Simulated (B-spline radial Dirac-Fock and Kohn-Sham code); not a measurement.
## The M4-N45N45 Auger spectrum of Hs

System: neutral hassium, configuration [Rn] 5f14 6d6 7s1 7p1 (an excited configuration).

Level of theory: multi-electron Dirac-Fock with separately optimised hole states, Breit and Lamb-shift corrections added in first order; a B-spline atomic structure program. The two-hole levels come from diagonalising the Coulomb interaction among the jj configurations; intensities are independent-particle Coulomb rates. Kinetic energies are from the vacuum level. The model has no electron correlation. Open outer shells are spectators and are not coupled to the holes.

| kinetic energy (eV) | J | leading jj holes (weight) | leading LS term (weight) | intensity (%) |
| --- | --- | --- | --- | --- |
| 3007.5 | 0 | N4N4 (1.00) | ³P0 (0.55) | 8.5 |
| 3022.4 | 2 | N4N4 (1.00) | ³F2 (0.64) | 25.9 |
| 3116.5 | 4 | N4N5 (1.00) | ¹G4 (0.83) | 28.5 |
| 3117.4 | 1 | N4N5 (1.00) | ³P1 (1.00) | 8.9 |
| 3119.9 | 2 | N4N5 (1.00) | ³P2 (0.51) | 13.3 |
| 3125.9 | 3 | N4N5 (1.00) | ³F3 (1.00) | 14.2 |
| 3206.6 | 0 | N5N5 (1.00) | ¹S0 (0.55) | 0.1 |
| 3219.3 | 2 | N5N5 (1.00) | ¹D2 (0.48) | 0.4 |
| 3224.5 | 4 | N5N5 (1.00) | ³F4 (0.83) | 0.2 |

The strongest line, by its leading LS label ¹G4, lies at 3116.5 eV. The mean weight of the leading component is 1.00 in jj and 0.71 in LS coupling, so jj labels describe these levels better.

Values without a named source are computed, but for edge energies of neutral atoms, which are taken from tables.
